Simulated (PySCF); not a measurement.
C$_{6}$H$_{15}$B, singlet, at a GFN2-xTB geometry; CCSD/STO-3G run with PySCF.

Starting point, a job that works:

Input for PySCF:
```python
from pyscf import gto, scf, cc

mol = gto.Mole()
mol.atom = '''
    B     0.109600    0.054480    0.167649
    C     1.349719    0.267344   -0.788501
    C     1.182057   -0.089744   -2.266393
    H     2.214754   -0.275341   -0.394563
    H     1.632943    1.324184   -0.719343
    H     0.379117    0.489177   -2.715729
    H     0.945406   -1.145521   -2.378715
    H     2.096808    0.112688   -2.821453
    C    -1.355042   -0.205695   -0.378955
    C    -2.043023    1.139150   -0.670997
    H    -1.971869   -0.741091    0.346417
    H    -1.363312   -0.791903   -1.299432
    H    -1.490296    1.698357   -1.422224
    H    -2.094965    1.744766    0.231117
    H    -3.055621    0.980659   -1.036904
    C     0.341278    0.140640    1.736088
    C     0.495445   -1.272201    2.323579
    H    -0.502159    0.617165    2.241404
    H     1.235332    0.711156    1.997752
    H     1.352923   -1.776097    1.883051
    H    -0.390019   -1.870002    2.120280
    H     0.640357   -1.227561    3.401171
'''
mol.basis = 'sto-3g'
mol.charge = 0
mol.spin = 0
mol.verbose = 4
mol.build()

mf = scf.RHF(mol)
mf.kernel()

mycc = cc.CCSD(mf)
mycc.kernel()
print('E(CCSD) = %.10f' % mycc.e_tot)
```

It converges to -258.04396 Eh.

Edit:
```diff
 mf = scf.RHF(mol)
-mf.kernel()
```

**Question.** What does the program do after this edit?

**Answer.** The SCF wasn't run ahead of the correlated step. The program accepts it and gives the same energy as the correct input, -258.04396 Eh, so here the slip does no harm.

Edit:
```diff
 mol.atom = '''
-    B     0.109600    0.054480    0.167649
-    C     1.349719    0.267344   -0.788501
-    C     1.182057   -0.089744   -2.266393
-    H     2.214754   -0.275341   -0.394563
-    H     1.632943    1.324184   -0.719343
-    H     0.379117    0.489177   -2.715729
-    H     0.945406   -1.145521   -2.378715
-    H     2.096808    0.112688   -2.821453
-    C    -1.355042   -0.205695   -0.378955
-    C    -2.043023    1.139150   -0.670997
-    H    -1.971869   -0.741091    0.346417
-    H    -1.363312   -0.791903   -1.299432
-    H    -1.490296    1.698357   -1.422224
-    H    -2.094965    1.744766    0.231117
-    H    -3.055621    0.980659   -1.036904
-    C     0.341278    0.140640    1.736088
-    C     0.495445   -1.272201    2.323579
-    H    -0.502159    0.617165    2.241404
-    H     1.235332    0.711156    1.997752
-    H     1.352923   -1.776097    1.883051
-    H    -0.390019   -1.870002    2.120280
-    H     0.640357   -1.227561    3.401171
+B     0.20711406    0.10295317    0.31681030
+C     2.55059893    0.50520615   -1.49005177
+C     2.23376428   -0.16959202   -4.28286176
+H     4.18527919   -0.52031961   -0.74561590
+H     3.08581490    2.50234557   -1.35936177
+H     0.71642798    0.92441008   -5.13198461
+H     1.78655925   -2.16472166   -4.49511960
+H     3.96239246    0.21294857   -5.33177414
+C    -2.56065797   -0.38870769   -0.71612088
+C    -3.86075458    2.15268208   -1.26800026
+H    -3.72629221   -1.40045810    0.65463371
+H    -2.57628710   -1.49647909   -2.45557133
+H    -2.81625157    3.20943025   -2.68761385
+H    -3.95891090    3.29712963    0.43674832
+H    -5.77428723    1.85317682   -1.95946382
+C     0.64492139    0.26577072    3.28073039
+C     0.93625523   -2.40411088    4.39092877
+H    -0.94894326    1.16627314    4.23563913
+H     2.33443885    1.34389003    3.77520358
+H     2.55665407   -3.35633701    3.55845114
+H    -0.73702885   -3.53379144    4.00674856
+H     1.21010005   -2.31975354    6.42728175
 '''
```

**Question.** What does the program do after this edit?

**Answer.** Coordinates in bohr were typed where the program reads ångström. The run doesn't converge: `CCSD not converged`.

Edit:
```diff
 mol.charge = 0
-mol.spin = 0
+mol.spin = 1
 mol.build()
```

**Question.** What happens when this is run?

**Answer.** spin was given the multiplicity 2S+1, but PySCF reads 2S. The program stops before any SCF cycle: `RuntimeError: Electron number 56 and spin 1 are not consistent`.

Edit:
```diff
 mf = scf.RHF(mol)
+mf.max_cycles = 200
+mf.conv_tol = 1e-2
 mf.kernel()
```

**Question.** What does the program do after this edit?

**Answer.** mf.max_cycles is no attribute (max_cycle is), and conv_tol is loose. The run ends without an error and gives nearly the same energy, 6.8 µEh from the correct input's -258.04396 Eh.
